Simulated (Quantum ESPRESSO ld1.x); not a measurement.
Species: the neptunium ion Np41+. Configuration: [Kr] 4d10 4f6. All-electron calculation, Dirac Kohn-Sham, LDA (Slater exchange, Perdew-Zunger correlation), spin-unpolarised, spherical densities, point nucleus; open shells are shared between the two j in proportion to 2j + 1. Program: ld1.x of Quantum ESPRESSO 7.5.

Unscreened Slater integrals over Kohn-Sham orbitals (cm^-1). Large and small components are both included.

integral          value
F0(4f7/2,4f7/2)  645680
F2(4f7/2,4f7/2)  344480
F4(4f7/2,4f7/2)  225430
F6(4f7/2,4f7/2)  165150
F0(4f7/2,4f5/2)  649630
F2(4f7/2,4f5/2)  345920
F4(4f7/2,4f5/2)  226220
G2(4f7/2,4f5/2)  342090
G4(4f7/2,4f5/2)  223830
G6(4f7/2,4f5/2)  163960
F0(4f7/2,4d5/2)  614640
F2(4f7/2,4d5/2)  305880
F4(4f7/2,4d5/2)  198440
G1(4f7/2,4d5/2)  312380
G3(4f7/2,4d5/2)  215760
G5(4f7/2,4d5/2)  158590
F0(4f7/2,4d3/2)  623660
F2(4f7/2,4d3/2)  312110
G3(4f7/2,4d3/2)  222450
G5(4f7/2,4d3/2)  162940
F0(4f7/2,4p3/2)  612710
F2(4f7/2,4p3/2)  307260
G2(4f7/2,4p3/2)  239830
G4(4f7/2,4p3/2)  176660
F0(4f5/2,4f5/2)  653690
F2(4f5/2,4f5/2)  347500
F4(4f5/2,4f5/2)  227110
F0(4f5/2,4d5/2)  617970
F2(4f5/2,4d5/2)  305750
F4(4f5/2,4d5/2)  197770
G1(4f5/2,4d5/2)  308730
G3(4f5/2,4d5/2)  213340
G5(4f5/2,4d5/2)  156830
F0(4f5/2,4d3/2)  627170
F2(4f5/2,4d3/2)  312180
G1(4f5/2,4d3/2)  324830
G3(4f5/2,4d3/2)  222690
F0(4f5/2,4p3/2)  615930
F2(4f5/2,4p3/2)  306990
G2(4f5/2,4p3/2)  237210
G4(4f5/2,4p3/2)  174890
F0(4d5/2,4d5/2)  597920
F2(4d5/2,4d5/2)  304270
F4(4d5/2,4d5/2)  206680
F0(4d5/2,4d3/2)  605790
F2(4d5/2,4d3/2)  307300
G2(4d5/2,4d3/2)  304780
G4(4d5/2,4d3/2)  207120
F0(4d5/2,4p3/2)  595800
F2(4d5/2,4p3/2)  304340
G1(4d5/2,4p3/2)  376590
G3(4d5/2,4p3/2)  241280
F0(4d3/2,4d3/2)  614130
F2(4d3/2,4d3/2)  311140
F0(4d3/2,4p3/2)  603460
F2(4d3/2,4p3/2)  306710
G1(4d3/2,4p3/2)  373390
G3(4d3/2,4p3/2)  240160
F0(4p3/2,4p3/2)  595390
F2(4p3/2,4p3/2)  308880

Cost: the run behind this took 0.93 s of wall time on one thread (processor not recorded).
